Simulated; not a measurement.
Input (PBE/def2-TZVPD):

Input:
```yaml
crystal:
  periodic: [false, false, false]
  atoms:
    - {symbol: C, position_ang: [1.54950262, 0.03541386, -0.03666936]}
    - {symbol: C, position_ang: [0.07274314, 0.11773600, 0.06451624]}
    - {symbol: C, position_ang: [-0.96170164, 0.80437000, 0.49431824]}
    - {symbol: C, position_ang: [-1.13702037, -0.61306389, -0.30810985]}
    - {symbol: H, position_ang: [1.94832719, -0.87013057, 0.44491615]}
    - {symbol: H, position_ang: [1.89228484, 0.00110116, -1.08181019]}
    - {symbol: H, position_ang: [2.02253847, 0.90412733, 0.44170104]}
    - {symbol: H, position_ang: [-1.47315837, -1.50156545, 0.24513677]}
    - {symbol: H, position_ang: [-1.53113469, -0.60026836, -1.33427542]}
basis:
  gaussian:
    orbitals: def2-TZVPD
hamiltonian:
  xc: {name: PBE}
total_charge: -1
output: {forces: true}
```

Output:

```
Functional definition: PBE
integrals: 0.07 GiB planned
951 factors; their error is unknown
mean field: 0.79 GiB planned
mean field evaluation 1: about -4214.6304 eV, gradient 5.3e1 eV
mean field evaluation 2: about -4152.8716 eV, gradient 1.3e2 eV
mean field evaluation 4: about -4221.3481 eV, gradient 1.8e1 eV
mean field evaluation 8: about -4222.1310 eV, gradient 2.2e-1 eV
mean field evaluation 16: about -4222.0951 eV, gradient 1.0e-2 eV
mean field -4222.09511329 eV, -155.1591335747 hartree, gradient 2.3e-5 eV, S^2 0.000000; 0 other end points of the search recorded, 0 dependent functions left out
the calculation of the forces begins
reference -4222.09516553 eV, -155.1591354943 hartree; 15, 15 occupied and 178, 178 virtual orbitals, 951 factors
Total energy: -4222.09516553 eV, -155.1591354943 hartree
Atom 0 at     1.549503     0.035414    -0.036669 Å, force    -0.215006    -0.004908     0.005092 eV/Å
Atom 1 at     0.072743     0.117736     0.064516 Å, force     0.699285    -0.231576    -0.157819 eV/Å
Atom 2 at    -0.961702     0.804370     0.494318 Å, force    -0.564640     0.274083     0.177133 eV/Å
Atom 3 at    -1.137020    -0.613064    -0.308110 Å, force    -0.029896     0.144329     0.083459 eV/Å
Atom 4 at     1.948327    -0.870131     0.444916 Å, force     0.093663    -0.215250     0.106315 eV/Å
Atom 5 at     1.892285     0.001101    -1.081810 Å, force     0.080795    -0.015209    -0.244232 eV/Å
Atom 6 at     2.022538     0.904127     0.441701 Å, force     0.125328     0.239211     0.131906 eV/Å
Atom 7 at    -1.473158    -1.501565     0.245137 Å, force    -0.087418    -0.209541     0.149194 eV/Å
Atom 8 at    -1.531135    -0.600268    -1.334275 Å, force    -0.102110     0.018860    -0.251050 eV/Å
Dipole moment:     0.841053    -0.538519    -0.338181 e Å
```

It need not be the lowest isomer of its formula. Whether it binds its extra electron was not tested at this geometry.
